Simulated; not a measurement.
```yaml
crystal:
  periodic: [false, false, false]
  atoms:
    - {symbol: C, position_ang: [-2.558998, -0.626925, -1.246898]}
    - {symbol: C, position_ang: [-1.264765, -0.821850, -0.864399]}
    - {symbol: C, position_ang: [-1.084782, -1.098450, 0.579301]}
    - {symbol: Si, position_ang: [-0.343103, 0.405368, 1.371609]}
    - {symbol: Cl, position_ang: [-1.994216, 1.738444, 1.559082]}
    - {symbol: Cl, position_ang: [0.282281, 0.038518, 3.247104]}
    - {symbol: C, position_ang: [0.936322, 1.416116, 0.264848]}
    - {symbol: C, position_ang: [2.258694, 0.524054, 0.306734]}
    - {symbol: C, position_ang: [2.549212, -0.096575, -0.907332]}
    - {symbol: H, position_ang: [-2.747860, -0.553304, -2.464359]}
    - {symbol: H, position_ang: [-3.396737, -0.676552, -0.740084]}
    - {symbol: H, position_ang: [-0.577813, -1.003230, -1.577582]}
    - {symbol: H, position_ang: [-0.308352, -1.720985, 0.778962]}
    - {symbol: H, position_ang: [-1.904290, -1.297719, 1.187188]}
    - {symbol: H, position_ang: [1.298121, 2.353010, 1.048071]}
    - {symbol: H, position_ang: [0.609579, 1.432542, -0.572513]}
    - {symbol: H, position_ang: [2.747578, 0.320014, 1.119182]}
    - {symbol: H, position_ang: [3.325145, -0.638987, -0.883369]}
    - {symbol: H, position_ang: [1.974568, 0.029403, -1.791921]}
basis:
  gaussian: {orbitals: def2-TZVPD}
hamiltonian: {xc: {name: SVWN5}}
output: {forces: true}
```

```sh
$ dft run in.yaml --threads 5 --pin off --events-out ev --progress --plain --max-ram 66560MiB --backend cuda --devices 0, --max-vram 37GiB
```

Output, abridged:

```
Functional definition: SVWN5
2389 factors; their error is unknown
mean field evaluation 1: about -39109.8543 eV, gradient 1.1e2 eV
mean field evaluation 2: about -39031.1088 eV, gradient 1.9e2 eV
mean field evaluation 4: about -39136.2855 eV, gradient 2.7e1 eV
mean field evaluation 8: about -39138.0754 eV, gradient 4.1e-1 eV
mean field evaluation 16: about -39137.9986 eV, gradient 2.1e-2 eV
mean field -39137.99862513 eV, -1438.2949207853 hartree, gradient 2.0e-5 eV, S^2 0.000000; 0 other end points of the search recorded, 0 dependent functions left out
reference -39137.99870340 eV, -1438.2949236616 hartree; 47, 47 occupied and 400, 400 virtual orbitals, 2389 factors
Total energy: -39137.99870340 eV, -1438.2949236616 hartree
Atom 0 at    -2.558998    -0.626925    -1.246898 Å, force     5.571319     0.108405    -6.798100 eV/Å
Atom 1 at    -1.264765    -0.821850    -0.864399 Å, force    -6.066808    -0.097448     3.104626 eV/Å
Atom 2 at    -1.084782    -1.098450     0.579301 Å, force     1.209487     3.130250    -1.597095 eV/Å
Atom 3 at    -0.343103     0.405368     1.371609 Å, force    -0.647771     2.442078    -1.371295 eV/Å
Atom 4 at    -1.994216     1.738444     1.559082 Å, force     0.630515    -0.489660     0.016042 eV/Å
Atom 5 at     0.282281     0.038518     3.247104 Å, force     0.393695    -0.158394     0.436702 eV/Å
Atom 6 at     0.936322     1.416116     0.264848 Å, force     7.020607    -1.435594    15.762776 eV/Å
Atom 7 at     2.258694     0.524054     0.306734 Å, force    -5.521281     0.903600    -9.045519 eV/Å
Atom 8 at     2.549212    -0.096575    -0.907332 Å, force    -5.035960     5.007278     4.098191 eV/Å
Atom 9 at    -2.747860    -0.553304    -2.464359 Å, force     0.398657    -0.021086     2.927698 eV/Å
Atom 10 at    -3.396737    -0.676552    -0.740084 Å, force    -4.117142    -0.013459     3.233236 eV/Å
Atom 11 at    -0.577813    -1.003230    -1.577582 Å, force     2.934952    -0.269449    -2.300519 eV/Å
Atom 12 at    -0.308352    -1.720985     0.778962 Å, force     2.481541    -2.851738     0.504357 eV/Å
Atom 13 at    -1.904290    -1.297719     1.187188 Å, force    -2.039715    -0.656868     0.851765 eV/Å
Atom 14 at     1.298121     2.353010     1.048071 Å, force    -1.621458    -1.782695    -2.690637 eV/Å
Atom 15 at     0.609579     1.432542    -0.572513 Å, force    -4.139279     1.355704   -10.919564 eV/Å
Atom 16 at     2.747578     0.320014     1.119182 Å, force     3.022249    -0.906605     5.017100 eV/Å
Atom 17 at     3.325145    -0.638987    -0.883369 Å, force     6.098218    -4.548056    -0.391358 eV/Å
Atom 18 at     1.974568     0.029403    -1.791921 Å, force    -0.571826     0.283737    -0.838405 eV/Å
Dipole moment:     0.294860    -0.341174    -0.232541 e Å
```

It took 9.5 s on 5 threads of an AMD EPYC 7R13 on a shared host and a share of an NVIDIA H100 80 GB, with 0.93 GiB of host memory at the peak.
